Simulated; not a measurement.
Program: an electronic-structure code. Geometries: PBE0-D4/def2-TZVP. ΔE: electronic, gas phase. CCSD(T)/CBS is the MP2 limit (def2-TZVPP, def2-QZVPP) plus CCSD(T) − MP2 in def2-TZVPP, frozen cores. Functionals use def2-TZVPP. B3LYP here is the variant with VWN-RPA as its local correlation; programs differ in this. Each species was taken in one conformer, which may not be the lowest.

`CB(C)[SiH2]Cl` + `O[SiH](F)S` → `O[SiH](F)S[SiH2]Cl` + `CBC`  (cleavage of the Si–B bond)

`CB(C)[SiH2]Cl`:

Z-matrix (Å, degrees):
```
C
B 1 1.555
H 1 1.093 2 114.4
H 1 1.103 2 105.0 3 114.4
H 1 1.093 2 114.6 3 -128.9
C 2 1.561 1 121.7 3 146.1
Si 2 2.025 1 120.7 3 -34.4
H 6 1.103 2 104.6 1 -87.3
H 6 1.092 2 116.3 1 156.1
H 6 1.094 2 113.5 1 27.5
Cl 7 2.073 2 112.6 1 7.3
H 7 1.489 2 112.0 1 127.8
H 7 1.490 2 111.1 1 -112.4
```

`O[SiH](F)S`:

Cartesian coordinates in Å:
```
O -0.722 0.344 1.459
Si -0.187 -0.379 0.107
F 1.201 -1.130 0.334
S 0.131 1.100 -1.383
H -0.263 1.125 1.775
H -1.181 -1.406 -0.241
H 1.022 0.346 -2.051
```

`O[SiH](F)S[SiH2]Cl`:

```xyz
10

O    -2.719    0.189   -0.550
Si   -1.140   -0.150   -0.697
F    -0.342    1.056   -1.368
S    -0.324   -0.467    1.245
Si    1.723   -0.015    0.872
Cl    2.486   -1.176   -0.638
H    -3.001    0.826    0.108
H    -1.027   -1.315   -1.584
H     2.431   -0.344    2.127
H     1.914    1.396    0.485
```

`CBC`:

Cartesian coordinates in Å:
```
C 1.212 0.542 -0.381
B -0.040 0.266 0.503
C -1.189 -0.699 0.087
H 2.026 -0.051 0.067
H 1.560 1.577 -0.338
H 1.124 0.222 -1.422
H -0.124 0.829 1.565
H -1.616 -1.262 0.921
H -0.949 -1.377 -0.736
H -2.005 -0.048 -0.266
```

```csv
level,ΔE (kJ/mol)
B3LYP-D4,-79.7
B3LYP,-75.1
CCSD(T)/def2-TZVPP,-77.2
MP2/def2-QZVPP,-90.2
```

Q: What does CCSD(T)/CBS give? (Best estimate.)

A: The calculation gave: -81.0 kJ/mol. The listed levels differ from it by 1.3, 5.9, 3.8, -9.2 kJ/mol.

Largest T1 diagnostic among the species: 0.012.

The D4 term adds −4.6 kJ/mol with B3LYP and −2.3 kJ/mol with PBE0; it sums over pairs of atoms, weighted by their polarisabilities, and B3LYP, whose exchange is more repulsive, gets the larger term. From PBE to PBE0 (25 % exact exchange), in def2-TZVPP and without D4, ΔE moves by −4.4 kJ/mol.

CCSD(T)/CBS has its own doubt, a few kJ/mol and more with outer-core shells, so smaller differences from it don't rank the levels.

Wall-clock times of runs on species here (7 to 13 atoms): PBE0-D4/def2-TZVPP single point (4 runs), 2.8 to 4.3 s each on 2 to 4 threads, plus one NVIDIA H100 GPU for one of the runs; MP2/def2-QZVPP single point (4 runs), 6 to 32 s each on 2 to 4 threads, plus one NVIDIA H100 GPU for one of the runs; PBE0-D4/def2-TZVP relaxation (4 runs), 28 to 59 s each on 2 to 4 threads, plus one NVIDIA H100 GPU for one of the runs; PBE0-D4/def2-TZVP vibrational analysis (2 runs), 82 to 88 s each on 2 threads. They ran on various AMD EPYC and Arm Neoverse processors (where recorded). Some hosts and some GPUs were shared, and the program was a development build.
